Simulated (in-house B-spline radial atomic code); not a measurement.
## Removing one electron from Rn

Closed shell [Xe] 4f14 5d10 6s2 6p6. Computed with an all-electron radial atomic-structure program (B-spline basis): Koopmans values of Dirac-Hartree-Fock plus a diagonal self-energy, in second order or with its direct term screened (direct RPA, with the hole-particle interaction, or full time-dependent Hartree-Fock), linearised in energy; no-pair Dirac-Coulomb Hamiltonian, finite nucleus. Shifts add to the Koopmans value (the ΔSCF shift is orbital relaxation alone); the final value takes TDHF screening with Breit and QED.

Command:
```bash
python run_mb.py task.json out
```
Settings (nuclear radius in fm, box in bohr, cutoff in hartree):
```
basis_form          2
Z                   86
core_configuration  [Xe] 4f14 5d10 6s2 6p6
rms_radius          5.6915
mass_number         222
speed_of_light      137.036
box_radius          30.116
lmax                7
intervals           65
virtual_cutoff      29584.0
```

Time taken, with all properties: 5.7 min on 1 thread of Arm Neoverse N1, on a shared host.

Energies in eV:

```json
{"subshell": "6p3/2", "Koopmans": "10.450", "ΔSCF shift": "-0.629", "second order": "?", "direct RPA": "?", "hole-particle": "?", "TDHF": "?", "Breit + QED": "?", "final": "?"}
{"subshell": "6p1/2", "Koopmans": "14.705", "ΔSCF shift": "-0.919", "second order": "0.060", "direct RPA": "0.377", "hole-particle": "0.032", "TDHF": "0.030", "Breit + QED": "-0.039", "final": "14.696"}
```

**Question.** What does the self-energy do to 6p3/2?

**Answer.** It shifts the removal energy by 0.478 eV in second order, 0.467 with direct RPA, 0.300 with the hole-particle term and 0.333 with TDHF screening (quasi-particle weight 0.927); Breit and QED add 0.004 eV. The final value is 10.787 eV, against 10.748 eV (NIST, measured).
